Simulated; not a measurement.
`[F][AlH][CH2]S` at its PBE0-D4/def2-TZVP geometry, where that method's forces vanish. The species carries charge 0 and has multiplicity 1.

```xyz
8

F    -0.1834    1.6931    1.8879
Al    0.1225    1.4169    0.2929
C     0.0368   -0.4014   -0.4108
S    -0.3966   -1.6168    0.8470
H     0.4776    2.6595   -0.6094
H     1.0121   -0.6286   -0.8560
H    -0.6944   -0.4042   -1.2271
H    -0.3745   -2.7184    0.0755
```

Problem. What forces (eV/Å) does B3LYP-D4/def2-TZVPP give on these atoms? (Best estimate.)

Solution. Computed: 
```
F1  -0.027  0.018  0.136
Al2  0.059  0.128 -0.196
C3   0.077  0.173 -0.252
S4  -0.073 -0.240  0.192
H5  -0.022 -0.076  0.059
H6  -0.067  0.014  0.008
H7   0.059 -0.002  0.035
H8  -0.006 -0.016  0.017
```

B3LYP here is the variant with VWN-RPA as its local correlation; programs differ in this.

Wall times of runs on this molecule (8 atoms): PBE0-D4/def2-TZVPP single point, 3.7 s; PBE0-D4/def2-TZVP vibrational analysis, 2 min. They ran on 2 threads of Arm Neoverse V1. The hosts were shared, and the program was a development build.
